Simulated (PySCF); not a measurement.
Species: C₇H₉FO.
Atom-mapped SMILES: `[CH3:1][C:2]#[C:3][C@:4]1([F:5])[CH2:6][CH2:7][O:8][CH2:9]1` (hydrogens: H10, H11, H12 on C1; H13, H14 on C6; H15, H16 on C7; H17, H18 on C9)

Cartesian coordinates in Å at the PBE0-D3(BJ)/def2-SVP level; atoms count from 1:
```
atom  x, y, z in Å
C1     3.6027    0.0796   -0.2310
C2     2.1666   -0.1296   -0.1788
C3     0.9691   -0.3103   -0.1431
C4    -0.4741   -0.5067   -0.0840
F5    -0.7942   -1.7495   -0.6240
C6    -1.3149    0.5342   -0.8169
C7    -2.6690    0.3090   -0.1659
O8    -2.3832    0.0439    1.1922
C9    -1.0708   -0.4432    1.3275
H10    3.8473    1.0320   -0.7265
H11    4.0406    0.0996    0.7790
H12    4.0933   -0.7287   -0.7952
H13   -0.9281    1.5398   -0.5936
H14   -1.2895    0.3716   -1.9028
H15   -3.1857   -0.5504   -0.6322
H16   -3.3320    1.1854   -0.2228
H17   -0.4788    0.2277    1.9730
H18   -1.0598   -1.4562    1.7640
```

Computed, not measured: TDDFT CAM-B3LYP/def2-SVPD, vertical, gas phase, core orbitals frozen in the response (PySCF).

Kohn–Sham orbitals with the atoms that hold most of them (Löwdin shares over 4%, at most four atoms; ? is withheld):

```tsv
orbital	ε (eV)	atoms
HOMO-3	-10.92	O8 39%, F5 11%, C4 9%, C9 8%
HOMO-2	-9.35	C3 37%, C2 34%, C1 7%
HOMO-1	-9.00	?
HOMO	-8.85	O8 41%, C2 10%, C3 10%, C9 8%
LUMO	?	?
LUMO+1	1.51	C1 17%, C7 10%, H10 8%, C2 7%
LUMO+2	1.71	C2 19%, C3 15%, C1 9%, C4 8%
```

Q: Give the leading atoms of the HOMO-1.

A: C2 (bonded to 2 C) 26%; C3 (bonded to 2 C) 24%; O8 (bonded to 2 C) 15%; C4 (bonded to 3 C and F) 6%. By element: carbon 55% or more, oxygen 15%.

Q: Which atoms hold the LUMO, and with what shares?

A: C1 (bonded to C and 3 H) 23%; C2 (bonded to 2 C) 17%; C3 (bonded to 2 C) 10%; H12 (bonded to C) 6%. By element: carbon 50% or more, hydrogen 6% or more.

Q: What is the LUMO energy, and the HOMO–LUMO gap?

A: ε(LUMO) = 1.06 eV; the gap is 9.91 eV (0.3642 hartree).

Q: The HOMO–LUMO gap is 9.91 eV. Where does the response calculation put the lowest singlet, and from which orbitals?

A: S1 is at 6.18 eV (f = 0.0001), 3.73 eV below the gap, made of HOMO-1→LUMO+2 (41%), HOMO→LUMO+2 (18%), HOMO-1→LUMO+1 (15%). Its leading pair isn't HOMO and LUMO; the energies of that pair differ by 10.71 eV. 

Next come S2 at 6.64 eV (f 0.0006), HOMO-2→LUMO+2 (30%), HOMO-1→LUMO+3 (23%), HOMO-2→LUMO+1 (10%); S3 at 6.83 eV (f 0.0002), HOMO-2→LUMO+3 (60%), HOMO-2→LUMO+5 (18%); S4 at 7.08 eV (f 0.012), HOMO→LUMO (47%), HOMO-1→LUMO (34%); S5 at 7.19 eV (f 0.0058), HOMO-1→LUMO (37%), HOMO→LUMO+1 (28%), HOMO→LUMO (12%).

Hardware: one thread of an x86-64 server, no GPU, shared host. Cost: 12 min of wall time.

One conformer stands for the species.
